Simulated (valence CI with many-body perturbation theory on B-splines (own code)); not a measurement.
Values are calculated unless marked as measured or tabulated.
# Fm35+: what each term of the Hamiltonian does

Level of theory: relativistic CI+MBPT: five valence electrons over a frozen Dirac-Fock core [Kr] 4d10 4f14, radial functions for each j: 9 s, 9 p, 8 d, 6 f, 3 g, 1 h, with the one-electron correlation potential Σ1, the two-electron term Σ2, the three-electron term Σ3, Breit, model QED; selected CI, second order for the rest (own B-spline code, finite nucleus).

No measured spectrum was set against this ion. As an estimate, large intervals hold to a few tenths of a per cent, small ones and those within an open d or f shell to about a per cent. The list stops below the first excitations out of the core.

Each rung adds one term. CI alone is the Dirac-Coulomb CI over the frozen core; QED comes last and gives the full result, which names the levels. Energies are above (5s^2 5p1/2^2 5p3/2) J=3/2 on the same rung, in cm⁻¹.

Levels are named by their leading jj configuration (3d3/2^4 stands for four electrons in 3d with j = 3/2), which in mixed levels can hold well under half, so a name can repeat and another be missing.

```csv
Level,CI alone,Σ1,Σ2,Σ3,Breit,QED,Full
(5s^2 5p1/2 5p3/2^2) J=3/2,949409,+6453,+5751,+365,-10529,+306,951755
(5s^2 5p1/2 5p3/2^2) J=5/2,981103,+6467,+4838,+195,-10650,+302,982255
(5s^2 5p1/2 5p3/2^2) J=1/2,1022320,+6499,+3528,+45,-10454,+302,1022240
(5s^2 5p1/2^2 5d3/2) J=3/2,1048030,+2216,+596,+95,-1712,-2171,1047060
(5s^2 5p1/2^2 5d5/2) J=5/2,1265930,+3634,-3072,+202,-4377,-1821,1260500
(5s 5p1/2^2 5p3/2^2) J=5/2,1633710,+6430,+6062,+444,-4225,-8041,1634380
(5s 5p1/2^2 5p3/2^2) J=1/2,1723360,+6565,+1844,+160,-4152,-8003,1719770
(5s 5p1/2^2 5p3/2^2) J=3/2,1734720,+6618,-1744,+184,-4478,-7853,1727450
```

The middle columns are the shifts that each term adds.

Question: How does the ionisation energy move along the ladder, and which term matters most?

Answer: CI alone 1223.1, + Σ1 1225.5, + Σ2 1226.4, + Σ3 1226.2, + Breit 1225.2, + QED 1225.0 eV. The largest step is Σ1, 2.3 eV. NIST lists 1230 ± 60 eV (theoretical).

Cost: the calculation behind this needed 2.8 min of wall time on one thread of Arm Neoverse V1. The host was shared with other jobs, which can slow a run.
